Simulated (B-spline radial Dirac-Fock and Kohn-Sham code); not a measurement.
## Characteristic X-ray lines: Mt⁸¹⁺

System: the Mt⁸¹⁺ ion, configuration [Ar] 3d10 (predicted ground configuration).

Method: Dirac-Fock ΔSCF + Breit + QED. Computed with an atomic code on a B-spline grid. A line energy is the difference of two single-hole energies; the list is a selection of electric-dipole transitions between resolved j subshells. Correlation energy is missing from these numbers.

| line | energy (eV) | wavelength (Å) |
| --- | --- | --- |
| Kβ1 | 171082.9 | 0.072470 |
| Kβ3 | 168740.2 | 0.073476 |
| Kα1 | 151983.8 | 0.081577 |
| Kα2 | 142745.4 | 0.086857 |
| Lβ3 | 29360.6 | 0.42228 |
| Lβ1 | 28993.4 | 0.42763 |
| Lβ4 | 27017.9 | 0.45890 |
| Lη | 25538.4 | 0.48548 |
| Lα1 | 20175.3 | 0.61454 |
| Lα2 | 19755.0 | 0.62761 |
| Lℓ | 16300.0 | 0.76064 |
